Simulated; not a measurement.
Reactions of `C[SiH2]B(F)S`.

Computed with an electronic-structure code on PBE0-D4/def2-TZVP structures; ΔE is electronic, products minus reactants. CCSD(T)/CBS is the MP2 limit (def2-TZVPP, def2-QZVPP) plus CCSD(T) − MP2 in def2-TZVPP, frozen cores. This one scheme is used for every species. One conformer a species, not always the lowest.

**Question.** Order these by ΔE at CCSD(T)/CBS, lowest first. (Best estimate.)
A. `C[SiH2]B(F)S` + H–F → `FB(F)S` + `C[SiH3]`
B. `C[SiH2]B(F)S` + `BO` → `BOB(F)S` + `C[SiH3]`
C. `C[SiH2]B(F)S` + `FCS` → `C[SiH2]SCF` + `FBS`
D. `C[SiH2]B(F)S` + `CBN` → `CBN[SiH2]C` + `FBS`

**Answer.** A (-36.9 kcal/mol), B (-28.3 kcal/mol), C (-19.5 kcal/mol), D (-15.5 kcal/mol).

Largest T1 diagnostic: 0.014, for `BO`.

Wall-clock times of runs on species here: PBE0-D4/def2-TZVP vibrational analysis (10 runs), 1.2 s to 3.6 min each. They ran on 2 to 4 threads of various AMD EPYC and Arm Neoverse processors (where recorded). Some shared hosts; development build.
